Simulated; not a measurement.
**Ligand exchange: Si(CH3)2(NH2)2 + C2H7N → SiH(CH3)(NH2)2 + C3H9N**

Species: Si(CH3)2(NH2)2, singlet; C2H7N (ethanamine) `CCN`, singlet; SiH(CH3)(NH2)2, singlet; C3H9N (ethylmethylamine) `CCNC`, singlet. The partners trade CH3 for H: Si–CH3 and N–H bonds give way to Si–H and N–CH3.

Shapes, held fixed at every level: PBE0-D4/def2-TZVP. Flexible molecules stand in one conformer, not always the lowest. Programs: an electronic-structure code. The zero-point and thermal change to 298 K, harmonic and unscaled (PBE0-D4/def2-TZVP), is -2.2 kJ/mol.

```json
{"level": "HF/def2-SVP", "kind": "Hartree–Fock", "ΔH(298 K) (kJ/mol)": "+50.0", "less CCSD(T)/CBS estimate": "-21.1", "core time (sum over the molecules)": "–"}
{"level": "SPW92/def2-TZVPP", "kind": "LDA", "ΔH(298 K) (kJ/mol)": "+64.1", "less CCSD(T)/CBS estimate": "-7.0", "core time (sum over the molecules)": "14 s"}
{"level": "PBE-D4/def2-TZVPP", "kind": "GGA", "ΔH(298 K) (kJ/mol)": "+68.9", "less CCSD(T)/CBS estimate": "-2.2", "core time (sum over the molecules)": "22 s"}
{"level": "PBE0-D4/def2-TZVPP", "kind": "global hybrid", "ΔH(298 K) (kJ/mol)": "+69.7", "less CCSD(T)/CBS estimate": "-1.4", "core time (sum over the molecules)": "24 s"}
{"level": "B2PLYP/def2-TZVPP", "kind": "double hybrid", "ΔH(298 K) (kJ/mol)": "+66.8", "less CCSD(T)/CBS estimate": "-4.3", "core time (sum over the molecules)": "45 s"}
{"level": "CCSD(T)/def2-SVP", "kind": "coupled cluster or CI", "ΔH(298 K) (kJ/mol)": "+52.1", "less CCSD(T)/CBS estimate": "-19.0", "core time (sum over the molecules)": "37 s"}
{"level": "CCSD(T)/CBS estimate", "kind": "coupled cluster or CI", "ΔH(298 K) (kJ/mol)": "+71.1", "less CCSD(T)/CBS estimate": "0.0", "core time (sum over the molecules)": "27 min"}
```

The highest level, CCSD(T)/CBS estimate, gives ΔH(298 K) = +71.1 kJ/mol; the levels span +50.0 to +71.1. The column of differences is taken from that level and isn't an error. No measured value is set beside it here. The CBS estimate extrapolates MP2 from def2-TZVPP and def2-QZVPP and adds CCSD(T) − MP2 in the triple-zeta set, cores frozen. Core time is wall time times threads, on shared x86 and Arm servers, and rough.

Time and hardware: 24 of the runs behind this (inputs of 10 to 15 atoms) took 0.65 s to 2.2 min of wall time each (median 2.2 s), on 2 to 4 threads of Arm Neoverse V2 or Intel Xeon 6975P-C (where recorded). Among them: PBE-D4/def2-TZVPP single point (4 runs), 1.2 to 2.2 s each; PBE0-D4/def2-TZVPP single point (4 runs), 1.2 to 2.4 s each; CCSD(T)/def2-SVP single point (4 runs), 1.2 to 3.7 s each; PBE0-D4/def2-TZVP vibrational analysis (4 runs), 47 s to 2.2 min each. Each time covers all that its run computed. Some hosts were shared with other jobs. The program was a development build.
